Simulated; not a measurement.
Q: Charge is removed step by step from the 3p down level of the platinum ion Pt62+, starting from [Ne] 3s2 3p(up 3, down 1). Calculated with a radial shooting solver on a logarithmic mesh with Libxc functionals: scalar-relativistic Kohn-Sham, PBE, spin-polarised, spherical densities, finite nucleus; Fermi nuclear charge, rms radius 5.427 fm. At the starting occupation the eigenvalue is -6849.1 eV. Estimate the energy to remove one whole electron from this level, the eigenvalue at the end, and how far E(n) bends from a straight line.

A: Delta-SCF 6908.1 eV; final eigenvalue -6973.5 eV; the deviation from the straight line is -15.584 eV at 0.5 electron removed, the largest on the grid computed. Slater's transition state (half an electron removed) gives 6911.8 eV. Integrating minus the eigenvalue over the occupation (Janak's theorem) gives 6911.6 eV. In this scalar-relativistic scheme the density is built from large components alone, so the theorem holds only approximately. The mean slope of the eigenvalue, de/dn, is 124 eV per electron. Ionisation energy of Pt62+ in the NIST Atomic Spectra Database: 6787 eV (theoretical).

Run times: 9 timed runs behind this took 0.06 s of wall time each, on one thread (processor not recorded).
